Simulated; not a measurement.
CH₆O₃Si, SMILES `C[Si](O)(O)O`. Charge 0, multiplicity 1.

Cartesian coordinates in Å:
```
C -0.774 0.282 1.231
Si 0.114 -0.110 -0.340
O 0.075 -1.704 -0.719
O 1.722 0.236 -0.257
O -0.658 0.741 -1.507
H -0.302 -0.219 2.080
H -0.777 1.357 1.426
H -1.813 -0.049 1.173
H 0.897 -2.182 -0.604
H 1.976 1.140 -0.068
H -0.459 0.509 -2.415
```

Question: List the harmonic frequencies (cm⁻¹, unscaled) at PBE0-D4/def2-TZVP. (An estimate is asked.)

Answer: The calculation gave: 112, 147, 213, 221, 261, 276, 326, 361, 374, 688, 762, 776, 809, 819, 832, 907, 958, 984, 1288, 1448, 1451, 3056, 3139, 3146, 3920, 3930, 3933.

Question: Is this a minimum?

Answer: Yes, all 27 modes are real.

Question: Give the ideal-gas thermochemistry at 298.15 K and 1 bar (rigid rotor, harmonic oscillator; point group C1, symmetry number 1).

Answer: Zero-point energy 210.2 kJ/mol; H(298) − E = 233.5 kJ/mol; entropy 352.0 J/(mol·K), of which translation 165.5, rotation 109.8, vibration 76.8; G(298) − E = 128.5 kJ/mol.

Question: And at 400, 500, 600, 800 and 1000 K?

Answer: 
```tsv
T (K)	H − E (kJ/mol)	S (J/mol/K)	G − E (kJ/mol)
400	247.1	391.2	90.6
500	262.3	425.1	49.7
600	278.9	455.3	5.7
800	314.9	507.0	-90.7
1000	353.7	550.3	-196.5
```

Question: Rotational constants (cm⁻¹)?

Answer: 0.1333, 0.1224, 0.1178.

Wall-clock times of runs on this molecule (11 atoms): PBE0-D4/def2-TZVP relaxation, 28 s; PBE0-D4/def2-TZVP vibrational analysis, 68 s. They ran on 4 threads (processor not recorded). The program was a development build.
